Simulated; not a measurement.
The gradient vanishes at this geometry of AsH4 (point group D4h).

```xyz
5

As     0.0000     0.0000     0.0000
H      1.5864     0.0000     0.0000
H      0.0000     1.5864     0.0000
H     -1.5864     0.0000     0.0000
H      0.0000    -1.5864     0.0000
```
Charge 0, spin multiplicity 2.

Problem. Is this stationary point a minimum or a saddle point for PBE-D3(BJ)/def2-TZVP, unrestricted? Give the evidence from the Hessian.

Solution. First-order saddle, 2400i cm⁻¹. Vibrational wavenumbers (cm⁻¹): 2400i, 284, 1105, 1105, 1384, 1703 (the lowest ones). The lowest imaginary mode moves mainly H2, H3, H4, H5. Stepping along it and relaxing lowers the energy by 21.8 kcal/mol: the bonds are kept, in a shape that is four-coordinate with largest angles of 146° and 146° (that point against this one: sorted bond angles differing by up to 34°), and the point group is then D2d (first-order saddle, 1136i cm⁻¹). Further pushes lead 19.3 kcal/mol lower still, to a minimum (same bonds, four-coordinate with largest angles of 174° and 95°; C2v). The finite-difference Hessian keeps the D3 coordination weights fixed. At the final point <S²> = 0.76.
